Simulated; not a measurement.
Consider the redistribution: `S[SiH2][TeH]` + `[CH3][GaH][B]1CS1` → `[TeH]B1CS1` + `[CH3][GaH][SiH2]S`.

Computed with an electronic-structure code on PBE0-D4/def2-TZVP structures; ΔE is electronic, products minus reactants. CCSD(T)/CBS adds triple-zeta CCSD(T) − MP2 to the extrapolated MP2 energy (def2 sets, frozen cores). Functionals use def2-TZVPP. B3LYP here is the variant with VWN-RPA as its local correlation; programs differ in this. def2 core potentials past Kr. For Ga, Te outer-core shells are correlated without core-valence functions, which leaves a few kJ/mol of doubt a bond. Scalar relativity is left out up to krypton. Each species was taken in one conformer, which may not be the lowest. Close contacts that the SMILES don't draw, and that count in the energies: S···Ga 2.84 Å in `[CH3][GaH][SiH2]S`.

```
             level  ΔE (kJ/mol)  difference from CCSD(T)/CBS
         r2SCAN-D4         -9.6                         -9.4
          B3LYP-D4         -3.2                         -3.0
           ωB97X-V          2.8                          3.0
            B2PLYP         -0.5                         -0.3
               PBE        -11.3                        -11.1
            r2SCAN         -8.9                         -8.7
              PBE0         -4.8                         -4.6
             B3LYP          1.4                          1.6
    MP2/def2-TZVPP         -5.3                         -5.1
SCS-MP2/def2-TZVPP         -0.8                         -0.6
   CCSD/def2-TZVPP          0.4                          0.6
     HF/def2-QZVPP         24.5                         24.7
SCS-MP2/def2-QZVPP          2.6                          2.8
      HF/CBS(def2)         24.6                         24.8
     MP2/CBS(def2)         -0.4                         -0.2
    CCSD/CBS(def2)          5.2                          5.4
       CCSD(T)/CBS         -0.2                            0
```

Largest T1 diagnostic among the species: 0.015.

From PBE to PBE0 (25 % exact exchange), in def2-TZVPP and without D4, ΔE moves by +6.5 kJ/mol. In def2-TZVPP, CCSD(T) changes the Hartree–Fock value by −28.3 kJ/mol (the triples alone add −5.4 kJ/mol) and MP2 changes it by −28.5 kJ/mol.

CCSD(T)/CBS has its own doubt, a few kJ/mol and more with outer-core shells, so smaller differences from it don't rank the levels.

Wall times of runs on species here (7 to 11 atoms): PBE0-D4/def2-TZVPP single point (4 runs), 2.8 to 3.5 s each; B3LYP-D4/def2-TZVPP single point (4 runs), 3.7 to 5.5 s each; wB97X-V/def2-TZVPP single point (4 runs), 5.5 to 11 s each; MP2/def2-QZVPP single point (4 runs), 17 to 34 s each; CCSD(T)/def2-TZVPP single point (4 runs), 85 s to 2.3 min each; PBE0-D4/def2-TZVP vibrational analysis (3 runs), 1.9 min each. They ran on 2 to 4 threads of various Arm Neoverse and Intel Xeon processors. The hosts were shared, and the program was a development build.
